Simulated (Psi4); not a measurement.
C7H5N, charge -1, doublet (typed; the unrestricted solution is spin-contaminated), geometry from GFN2-xTB (a state made from the parent by changing its charge; the spin is typed, not shown lowest) (a gas-phase anion, which may not be bound at this level).

Input for Psi4:
```
memory 2 GB

molecule mol {
-1 2
  N     3.144770    0.559628    0.021020
  C     1.988361    0.353839    0.013291
  C     0.639637    0.113827    0.004275
  C    -0.316437    1.183381    0.092675
  C    -1.655097    0.929425    0.082524
  C    -2.153095   -0.383154   -0.014392
  C    -1.231655   -1.443138   -0.101819
  C     0.112449   -1.219682   -0.094038
  H     0.055633    2.200508    0.167871
  H    -2.360355    1.755367    0.150559
  H    -3.219392   -0.572907   -0.021519
  H    -1.607749   -2.461512   -0.177083
  H     0.813498   -2.045841   -0.162061
}

set basis sto-3g
set reference uhf

energy('scf')
print_variables()
```

Task: What is the computed nuclear repulsion energy (HF/STO-3G (Psi4))?

Result: 299.6588 Eh

Task: Predict the number of basis functions from HF/STO-3G.

Result: 45

Task: Predict the total energy from HF/STO-3G.

Result: -318.2943 Eh

Task: Estimate the <S^2> that HF/STO-3G returns for this input.

Result: 1.248

A gas-phase anion may not be bound at this level; its values then depend on the basis.

These values belong to the state on which the SCF converged, which isn't shown to be the lowest.
